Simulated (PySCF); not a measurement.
Species: C6H13PS.
Atom-mapped SMILES: `[CH3:1][C@@H:2]1[CH2:3][CH2:4][CH2:5][CH2:6][P@H:7]1=[S:8]` (hydrogens: H9, H10, H11 on C1; H12 on C2; H13, H14 on C3; H15, H16 on C4; H17, H18 on C5; H19, H20 on C6; H21 on P7)

The same species was optimised twice, with GFN2-xTB and with PBE0-D3(BJ)/def2-SVP (PySCF), and the same property calculations (PySCF, gas phase) were run on both structures.

```json
{"coordinate": "P7=S8 (Å)", "GFN2-xTB": "1.930", "PBE0-D3(BJ)/def2-SVP": "1.946", "change": "+0.016"}
{"coordinate": "C6–P7 (Å)", "GFN2-xTB": "1.834", "PBE0-D3(BJ)/def2-SVP": "1.829", "change": "-0.005"}
{"coordinate": "C2–C3 (Å)", "GFN2-xTB": "1.527", "PBE0-D3(BJ)/def2-SVP": "1.531", "change": "+0.004"}
{"coordinate": "C2–P7 (Å)", "GFN2-xTB": "1.845", "PBE0-D3(BJ)/def2-SVP": "1.842", "change": "-0.003"}
{"coordinate": "C1–C2 (Å)", "GFN2-xTB": "1.524", "PBE0-D3(BJ)/def2-SVP": "1.521", "change": "-0.003"}
{"coordinate": "C5–C6 (Å)", "GFN2-xTB": "1.524", "PBE0-D3(BJ)/def2-SVP": "1.526", "change": "+0.002"}
{"coordinate": "C3–C4 (Å)", "GFN2-xTB": "1.527", "PBE0-D3(BJ)/def2-SVP": "1.526", "change": "-0.001"}
{"coordinate": "C4–C5 (Å)", "GFN2-xTB": "1.527", "PBE0-D3(BJ)/def2-SVP": "1.526", "change": "-0.001"}
{"coordinate": "C1–C2–P7 (°)", "GFN2-xTB": "108.7", "PBE0-D3(BJ)/def2-SVP": "110.8", "change": "+2.1"}
{"coordinate": "C2–C3–C4 (°)", "GFN2-xTB": "112.8", "PBE0-D3(BJ)/def2-SVP": "114.4", "change": "+1.6"}
{"coordinate": "C4–C5–C6 (°)", "GFN2-xTB": "112.0", "PBE0-D3(BJ)/def2-SVP": "113.0", "change": "+1.0"}
{"coordinate": "C3–C4–C5 (°)", "GFN2-xTB": "112.4", "PBE0-D3(BJ)/def2-SVP": "113.4", "change": "+1.0"}
{"coordinate": "C5–C6–P7 (°)", "GFN2-xTB": "112.2", "PBE0-D3(BJ)/def2-SVP": "112.9", "change": "+0.7"}
{"coordinate": "C1–C2–C3 (°)", "GFN2-xTB": "112.9", "PBE0-D3(BJ)/def2-SVP": "113.6", "change": "+0.7"}
{"coordinate": "C2–P7–S8 (°)", "GFN2-xTB": "117.2", "PBE0-D3(BJ)/def2-SVP": "116.5", "change": "-0.7"}
{"coordinate": "C3–C2–P7 (°)", "GFN2-xTB": "110.2", "PBE0-D3(BJ)/def2-SVP": "110.8", "change": "+0.6"}
```

Rotational constants: A = 2102, B = 1173, C = 807.1 MHz (GFN2-xTB) against A = 2085, B = 1161, C = 798.4 MHz (PBE0-D3(BJ)/def2-SVP). Point groups within 0.08 Å: C1 and C1.

On the GFN2-xTB structure: HOMO (eV) -6.39 [PBE0/pcSseg-1]; LUMO (eV) 0.71 [PBE0/pcSseg-1]; dipole (D) 5.07 [PBE0/pcSseg-1]; GIAO shielding of C1 (ppm) 168.4 [PBE0/pcSseg-1]; GIAO shielding of C2 (ppm) 143.0 [PBE0/pcSseg-1]; GIAO shielding of C3 (ppm) 150.1 [PBE0/pcSseg-1]; GIAO shielding of C4 (ppm) 155.9 [PBE0/pcSseg-1]; GIAO shielding of C5 (ppm) 157.9 [PBE0/pcSseg-1]; GIAO shielding of C6 (ppm) 148.1 [PBE0/pcSseg-1]; GIAO shielding of P7 (ppm) 305.7 [PBE0/pcSseg-1]; GIAO shielding of S8 (ppm) 779.2 [PBE0/pcSseg-1].

What do these properties become on the PBE0-D3(BJ)/def2-SVP structure?

| property | level | on GFN2-xTB | on PBE0-D3(BJ)/def2-SVP | change |
| --- | --- | --- | --- | --- |
| HOMO (eV) | PBE0/pcSseg-1 | -6.39 | -6.37 | +0.02 |
| LUMO (eV) | PBE0/pcSseg-1 | 0.71 | 0.63 | -0.08 |
| dipole (D) | PBE0/pcSseg-1 | 5.07 | 5.14 | +0.07 |
| energy, GFN2-xTB geometry as zero (kcal/mol) | PBE0/pcSseg-1 | 0.0 | -1.0 | -1.0 |
| GIAO shielding of C1 (ppm) | PBE0/pcSseg-1 | 168.4 | 167.2 | -1.2 |
| GIAO shielding of C2 (ppm) | PBE0/pcSseg-1 | 143.0 | 142.7 | -0.3 |
| GIAO shielding of C3 (ppm) | PBE0/pcSseg-1 | 150.1 | 149.4 | -0.7 |
| GIAO shielding of C4 (ppm) | PBE0/pcSseg-1 | 155.9 | 155.6 | -0.3 |
| GIAO shielding of C5 (ppm) | PBE0/pcSseg-1 | 157.9 | 157.6 | -0.3 |
| GIAO shielding of C6 (ppm) | PBE0/pcSseg-1 | 148.1 | 148.2 | +0.1 |
| GIAO shielding of P7 (ppm) | PBE0/pcSseg-1 | 305.7 | 302.0 | -3.7 |
| GIAO shielding of S8 (ppm) | PBE0/pcSseg-1 | 779.2 | 763.2 | -16.0 |

The heavy atoms differ by 0.023 Å rms after alignment. Among bonds between heavy atoms P7=S8 changes most (+0.016 Å). Changes are differences of the printed values. Neither structure is proved a minimum here.

Wall times with 21 atoms in the input: PBE0/pcSseg-1 NMR shielding (2 runs), 40 to 78 s each; PBE0-D3(BJ)/def2-SVP geometry optimisation, 74 s. They ran on one thread of Arm Neoverse N1 or Arm Neoverse V2. Each time covers all that its run computed. The hosts were shared, so the times are rough.
